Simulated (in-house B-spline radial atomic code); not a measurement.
## RPA and G0W0 on LDA VWN5: U⁶⁺

Configuration [Xe] 4f14 5d10 6s2 6p6, mean-field start LDA VWN5. Computed with an all-electron radial atomic-structure program (B-spline basis): all electrons, scalar-relativistic (spin-free one-electron X2C), finite nucleus, each spin shell either full or empty, empty states to l = 9 with an (l + 1/2)⁻⁴ tail; G0W0 by contour deformation at full frequency.

Without the two-electron picture change, the correlation of inner shells comes somewhat too large for so heavy an element.

Spin-orbit coupling, left out, splits p levels strongly here.

Command:
```bash
python run_gw.py task.json out
```
Settings (radii: box in bohr, nucleus in fm):
```
Z                        92
electrons                86
configuration            [Xe] 4f14 5d10 6s2 6p6
hamiltonian              x2c
method                   lda,vwn
lmax                     9
rms_radius               5.8571
spin_polarised           False
box_radius               9.29
intervals                66
```

Cost of the run: 8.4 s on 1 thread of Arm Neoverse N1, on a shared host.

Energies (hartree):

```tsv
term	value
mean-field total	-27965.57847
Hartree-Fock functional on these orbitals	-27973.87182
direct second order	-8.9845
second-order exchange	2.2085
SOSEX correction	2.0921
```

Problem. What is the RPA correlation energy, and what remains with SOSEX?

Solution. RPA gives -7.9774 hartree (-2.52 eV per electron); RPA + SOSEX gives -5.8853, and the second-order doubles -6.7761 hartree (no singles). SOSEX takes back 26 % of the RPA value.

Quasi-particle levels (eV):

| level | occupied | mean field | Σx - vxc | Σc | QP weight | G0W0 |
| --- | --- | --- | --- | --- | --- | --- |
| 6p | yes | -86.48 | -5.74 | ? | ? | ? |
| 5f | no | -71.86 | 13.14 | -4.92 | 0.911 | -63.64 |

G0W0 = mean field + (Σx - vxc) + Σc, with Σc (partial-wave tail included) taken at the quasi-particle energy. Only the outer levels were computed. Levels of low weight are left out.

Problem. Where does G0W0 put 6p?

Solution. At -93.12 eV, with Σc = -0.90 eV and a quasi-particle weight of 0.914. The tabulated removal energy is 89 ± 2 eV (NIST, tabulated theory); the calculation leaves out spin-orbit coupling, Breit and QED terms, and what these don't explain is the method's own error.
